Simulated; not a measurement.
Consider the substitution at a C–C bond: `FCC#[C][GaH2]` + HBr → `FCBr` + `C#[C][GaH2]`.

Calculated with an electronic-structure code (gas phase, PBE0-D4/def2-TZVP geometries, no zero-point term in ΔE). CCSD(T)/CBS adds triple-zeta CCSD(T) − MP2 to the extrapolated MP2 energy (def2 sets, frozen cores). DFT in def2-TZVPP. For Br, Ga outer-core shells are correlated without core-valence functions, which leaves a few kJ/mol of doubt a bond. Scalar relativity is left out up to krypton.

```tsv
species	revPBE-D4 energy (Eh)
`FCC#[C][GaH2]`	-2141.23634
HBr	-2574.53963
`FCBr`	-2713.10156
`C#[C][GaH2]`	-2002.66239
```

(1) Work out ΔE.

(2) What do rigid-rotor, harmonic-oscillator terms from PBE0-D4/def2-TZVP frequencies (298.15 K, 1 bar) make of the CCSD(T)/CBS value? (An estimate is asked.)

Largest T1 diagnostic among the species: 0.014.

Results:

(1) ΔE = (-2713.10156) + (-2002.66239) − (-2141.23634) − (-2574.53963) = 0.01202 Eh = +31.6 kJ/mol. CCSD(T)/CBS gives +30.0 kJ/mol.

(2) The program gave: ΔZPE = +6.9 kJ/mol, ΔH = +34.2 kJ/mol, ΔS = 8 J/(mol·K), ΔG = +31.9 kJ/mol.

Leaving LDA and LC-ωPBE aside and taking each functional with its dispersion term where it has one, the values, not all of them listed here, spread over 8.4 kJ/mol, from BLYP-D4 to B97M-V. LDA lies +9.4 kJ/mol from PBE without D4. From BLYP to BHLYP (50 % exact exchange), in def2-TZVPP and without D4, ΔE moves by +5.8 kJ/mol.

Wall-clock times of runs on species here (2 to 9 atoms): revPBE-D4/def2-TZVPP single point (4 runs), 0.59 to 1.4 s each; PBE0-D4/def2-TZVP vibrational analysis (4 runs), 3.5 s to 1.7 min each. They ran on 2 to 4 threads of various AMD EPYC and Arm Neoverse processors (where recorded). Some hosts were shared with other jobs. The program was a development build.
